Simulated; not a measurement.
Consider the formal hydrolysis of the Si–N bond: `C[Si](N)(O)[SiH3]` + H₂O → `C[Si](O)(O)[SiH3]` + NH₃.

Program: an electronic-structure code. Geometries: PBE0-D4/def2-TZVP. ΔE: electronic, gas phase. CCSD(T)/CBS adds triple-zeta CCSD(T) − MP2 to the extrapolated MP2 energy (def2 sets, frozen cores). This one scheme is used for every species. Functionals use def2-TZVPP. Each species was taken in one conformer, which may not be the lowest.

```csv
level,ΔE (kcal/mol)
ωB97M-V,-10.0
r2SCAN,-10.5
MP2/def2-TZVPP,-9.7
CCSD(T)/def2-TZVPP,-10.0
```

**Question.** What does CCSD(T)/CBS give? (Best estimate.)

**Answer.** The program gave: -9.4 kcal/mol. The listed levels differ from it by -0.6, -1.1, -0.3, -0.6 kcal/mol.

Largest T1 diagnostic among the species: 0.012.

The D4 term adds +0.9 kcal/mol with B3LYP and +0.5 kcal/mol with PBE0; it sums over pairs of atoms, weighted by their polarisabilities, and B3LYP, whose exchange is more repulsive, gets the larger term. In def2-TZVPP, CCSD(T) changes the Hartree–Fock value by +2.0 kcal/mol (the triples alone add +0.2 kcal/mol) and MP2 changes it by +2.4 kcal/mol.

B3LYP here is the variant with VWN-RPA as its local correlation; programs differ in this.

CCSD(T)/CBS has its own doubt, a few kJ/mol and more with outer-core shells, so smaller differences from it don't rank the levels.

Wall-clock times of runs on species here (3 to 14 atoms): B97M-V/def2-TZVPP single point (2 runs), 0.55 to 1.2 s each on 2 threads; PBE0-D4/def2-TZVP relaxation (4 runs), 0.8 to 56 s each on 2 threads, plus one NVIDIA H100 GPU for 2 of the runs. The processor was AMD EPYC 7R13 (where recorded). Some hosts and some GPUs were shared, so the times are rough. The program was a development build.
